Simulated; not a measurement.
A nudged elastic band was laid between two geometries of GaH3Si + H2 (7 atoms, charge 0, multiplicity 1).

Level of theory: RKS CAM-B3LYP-D4/def2-SVP.

- movable images: 5
- climbing image: yes
- spring: 5.0 eV/Å²
- optimiser: quadratic models (default)
- start path: through a guess of the saddle point
- force threshold: 0.05 eV/Å
- iteration limit: 60
- end points: relaxed

Initial state:

```xyz
7
Properties=species:S:1:pos:R:3
Ga -0.900 -0.234 1.763
Si 0.871 0.597 0.057
H -1.653 -1.241 -0.698
H -2.199 -1.521 -0.238
H 2.201 -0.052 0.304
H 1.101 2.071 0.209
H 0.578 0.381 -1.397
```

Final state:

```xyz
7
Properties=species:S:1:pos:R:3
Ga -1.618 -0.883 1.794
Si 0.847 0.486 -0.471
H -0.417 -0.313 -0.413
H -2.570 -1.515 0.572
H 1.910 -0.228 0.283
H 0.605 1.822 0.132
H 1.242 0.633 -1.897
```

(1) What changes between the two ends?

(2) Give the energies along the band, and the barrier.

(3) What is the geometry of the highest image?

(4) What are the harmonic wavenumbers there?

The band took 11 iterations and of the order of 3 core-minutes.

Answers

(1) Bonds broken: Ga1–Si2, H3–H4. Bonds formed: Ga1–H4, Si2–H3. GaH3Si + H2 becomes GaH + H4Si.

(2) The forces met the threshold. The highest image is number 3 of 0 to 6, 0.65 eV above the first end and 0.86 eV above the last; the last end lies 0.21 eV below the first. A vibrational analysis at the climbing image gives one clearly imaginary mode, 1267i cm⁻¹: a first-order saddle point. The orbitals stay closed-shell, which can raise the energy where a bond breaks towards radicals; this wasn't checked here.

```json
{"image": "0", "path coordinate (Å)": "0.00", "energy (eV)": "0.00", "Ga1–Si2 (Å)": "2.60", "H3–H4 (Å)": "0.77", "Ga1–H4 (Å)": "2.71"}
{"image": "1", "path coordinate (Å)": "0.54", "energy (eV)": "0.03", "Ga1–Si2 (Å)": "2.59", "H3–H4 (Å)": "0.77", "Ga1–H4 (Å)": "2.42"}
{"image": "2", "path coordinate (Å)": "1.08", "energy (eV)": "0.23", "Ga1–Si2 (Å)": "2.62", "H3–H4 (Å)": "0.81", "Ga1–H4 (Å)": "2.10"}
{"image": "3", "path coordinate (Å)": "1.61", "energy (eV)": "0.65", "Ga1–Si2 (Å)": "2.74", "H3–H4 (Å)": "1.11", "Ga1–H4 (Å)": "1.80"}
{"image": "4", "path coordinate (Å)": "2.13", "energy (eV)": "0.12", "Ga1–Si2 (Å)": "2.99", "H3–H4 (Å)": "1.68", "Ga1–H4 (Å)": "1.69"}
{"image": "5", "path coordinate (Å)": "2.65", "energy (eV)": "-0.17", "Ga1–Si2 (Å)": "3.33", "H3–H4 (Å)": "2.17", "Ga1–H4 (Å)": "1.67"}
{"image": "6", "path coordinate (Å)": "3.17", "energy (eV)": "-0.21", "Ga1–Si2 (Å)": "3.62", "H3–H4 (Å)": "2.66", "Ga1–H4 (Å)": "1.67"}
```

(3) 
```xyz
7
Properties=species:S:1:pos:R:3
Ga -1.188 -0.621 1.576
Si 0.652 0.397 -0.179
H -0.923 -0.602 -0.285
H -1.836 -1.166 -0.008
H 1.907 -0.200 0.366
H 0.615 1.841 0.200
H 0.773 0.352 -1.669
```

(4) 1267i, 63, 194, 327, 496, 805, 886, 940, 970, 1130, 1423, 1507, 2207, 2217, 2226 cm⁻¹.

Run time: 95 s on 2 threads of Arm Neoverse V1, on a shared host, peak memory 0.19 GiB.
